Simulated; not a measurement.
Values are calculated unless marked as measured or tabulated.
Species: Pt2+. Configuration: [Xe] 4f14 5d8. Level of theory: scalar-relativistic Kohn-Sham, SOGGA, spin-polarised, spherical densities, finite nucleus; open shells are filled with parallel spins first (spin-orbit coupling, left out, can overturn this in heavy ions); Fermi nuclear charge, rms radius 5.427 fm (a radial shooting solver on a logarithmic mesh with Libxc functionals).

Normalised radial functions P(r) = r R(r), r in bohr:

r	5p up	5p down
0.002016	0.0072	0.0072
0.002689	0.0115	0.0115
0.003586	0.0184	0.0184
0.004745	0.0288	0.0289
0.006328	0.0451	0.0453
0.00844	0.0696	0.0699
0.01126	0.1046	0.1051
0.01501	0.1513	0.1520
0.01987	0.2053	0.2063
0.0265	0.2593	0.2605
0.03534	0.2880	0.2893
0.04714	0.2540	0.2551
0.06237	0.1259	0.1265
0.08318	-0.1017	-0.1022
0.1109	-0.3358	-0.3374
0.148	-0.3929	-0.3946
0.1974	-0.1256	-0.1261
0.2611	0.3352	0.3369
0.3483	0.5991	0.6017
0.4645	0.2906	0.2912
0.6196	-0.4359	-0.4390
0.8198	-1.0104	-1.0143
1.093	-1.0806	-1.0806
1.458	-0.7299	-0.7266
1.945	-0.3275	-0.3251
2.594	-0.0938	-0.0934
3.432	-0.0165	-0.0166
4.578	-0.0014	-0.0014

5p up: eigenvalue -77.292 eV, 3 radial nodes at r = 0.0739, 0.214, 0.526 bohr, <r> = 1.10 bohr, 90 % of the charge inside 1.60 bohr. 5p down: eigenvalue -76.103 eV, 3 radial nodes at r = 0.0739, 0.214, 0.526 bohr, <r> = 1.10 bohr, 90 % of the charge inside 1.60 bohr.

Timing: the run behind this took 0.36 s of wall time on one thread (processor not recorded).
